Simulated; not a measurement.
A search over several starts for the lowest SCF solution of the cluster Si₃C⁺ at the given spin, in a small basis.

```yaml
crystal:
  periodic: [false, false, false]
  atoms:
    - {symbol: Si, position_ang: [0.276194, -0.415196, 1.755946]}
    - {symbol: Si, position_ang: [-1.127059, -0.419042, -0.111505]}
    - {symbol: Si, position_ang: [1.149843, 0.155386, -0.333541]}
    - {symbol: C, position_ang: [-0.298978, 0.678852, -1.310910]}
basis:
  gaussian: {orbitals: def2-SVP}
total_charge: 1
magnetization: {spin_polarized: true, initial_magnetization: 1}
hamiltonian: {xc: pbe0, dispersion: d4}
output: {orbitals: {seedname: orbitals}}
```

```sh
$ dft run in.yaml --threads 4 --pin off --events-out ev --progress --plain --max-ram 3916MiB
```

Output, abridged:

```
Functional definition: PBE0
642 factors; integrals over basis functions are off by at most 7.7e-4 eV
mean field evaluation 1: about -24613.9914 eV, gradient 6.0e1 eV
mean field evaluation 2: about -24476.0630 eV, gradient 1.1e2 eV
mean field evaluation 4: about -24633.1961 eV, gradient 2.0e1 eV
mean field evaluation 8: about -24636.8753 eV, gradient 3.5e-1 eV
mean field evaluation 16: about -24636.9011 eV, gradient 2.5e-2 eV
mean field evaluation 32: about -24636.9012 eV, gradient 8.4e-5 eV
mean field -24636.90121017 eV, -905.3894199825 hartree, gradient 2.9e-5 eV, S^2 0.816438; 6 other end points of the search recorded, 0 dependent functions left out
reference -24636.90123052 eV, -905.3894207302 hartree; 24, 23 occupied and 44, 45 virtual orbitals, 642 factors
Total energy: -24637.06019351 eV, -905.3952625122 hartree
```

Run time 1.9 s (4 threads of Arm Neoverse V2 on a shared host).

The structure comes from a short search, and lower isomers may exist.
